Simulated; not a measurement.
# A geometry optimisation of C4H5AlF3N with PBE-D3(BJ)/def2-SVP

The starting geometry of this gas-phase singlet was optimised with GFN2-xTB.

```xyz
14

C    -1.6515   -2.0769    3.8384
C    -1.8310   -1.4394    2.5679
C     0.8117    0.8769    2.3224
C     0.7179    0.8946    0.8442
Al    0.1143   -1.0503    2.2741
F    -0.1945    1.6967    0.3168
F     1.8372    1.0469    0.1565
F     0.2571   -0.4228    0.4134
N    -1.4600   -2.5780    4.8523
H    -2.5134   -0.5885    2.6923
H    -2.3007   -2.1543    1.8814
H     1.2419   -2.0866    2.2635
H     1.8613    1.0046    2.6040
H     0.2641    1.7337    2.7214
```

Predict what becomes of its bonds when it is optimised with PBE-D3(BJ)/def2-SVP.

A bond breaks, giving a structure given below by its coordinates. Distances that change by over a tenth: C3–Al5 (2.05 → 2.32 Å), Al5–F8 (1.97 → 1.70 Å). Contacts that open: C4–F8 (1.46 → 2.76 Å).

The energy falls by 1.10 eV over 31 steps:

| step | E − E(last) (eV) |
| --- | --- |
| 1 | 1.099 |
| 4 | 0.760 |
| 8 | 0.727 |
| 11 | 0.707 |
| 14 | 0.664 |
| 18 | 0.077 |
| 21 | 0.009 |
| 24 | 0.002 |
| 28 | 0.000 |
| 31 | 0.000 |

Final geometry (Å):

```xyz
14

C    -1.7251   -0.8792    3.5798
C    -1.5947   -1.7243    2.4205
C     0.9486    0.5269    2.5129
C     0.6612    1.3921    1.5019
Al    0.1334   -1.3655    1.4374
F    -0.4949    1.9753    1.3447
F     1.4842    1.7006    0.5386
F    -0.1477   -0.6962   -0.1041
N    -1.7175   -0.1345    4.4908
H    -2.4282   -1.5405    1.7095
H    -1.6233   -2.7951    2.7149
H     1.4022   -2.3187    1.5975
H     1.9965    0.2157    2.6264
H     0.2597    0.5001    3.3779
```

No frequencies were run, so the end isn't proven a minimum. Run with an electronic-structure code, 3 min on 2 threads of Intel(R) Xeon(R) Processor @ 2.50GHz (Skylake/Cascade Lake) (shared host).
